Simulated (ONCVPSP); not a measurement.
# Transferability test, ONCV potential for Ru (Z = 44)

ruthenium, optimised norm-conserving Vanderbilt (ONCV), made with ONCVPSP 4.0.1 (PBE, scalar-relativistic). Core [Ar] 3d10, reference 4s2 4p6 4d7 5p1. Waves: 4s: rc 1.50 bohr, ncon 4, nbas 8, qcut 7.1 1/bohr, 2 projectors, debl 3.8 Ha; 4p+5p: rc 1.75 bohr, ncon 3, nbas 7, qcut 6.9 1/bohr, 2 projectors; 4d: rc 2.20 bohr, ncon 3, nbas 8, qcut 8.1 1/bohr, 1 projector. Local part: polynomial inside 1.30 bohr (lpopt 5, dvloc0 3 Ha). Core correction: none.

Energies are relative to the spin-unpolarised reference configuration 4s2 4p6 4d7 5p1; without spin polarisation the order of configurations can differ from experiment. Not all tests gave a result: 1 of 4 tests not solved or not reliable.

```
valence configuration  charge  ΔE all-electron (eV)  error AE − PS (meV)
  4s2 4p6 4d7 5s1 5p0       0                -3.461                 -6.0
      4s2 4p6 4d7 5p0      +1                 3.831                 -0.7
      4s2 4p6 4d6 5p0      +2                22.017                 -2.3
```

Levels in the configuration 4s2 4p6 4d7 5p0:

```csv
level,all-electron (eV),pseudo (eV)
4s,-83.773,-83.781
4p,-53.853,-53.857
4d,-12.543,-12.544
```

Run time: the ONCVPSP run behind this took 3.1 s of wall time on one thread (processor not recorded).
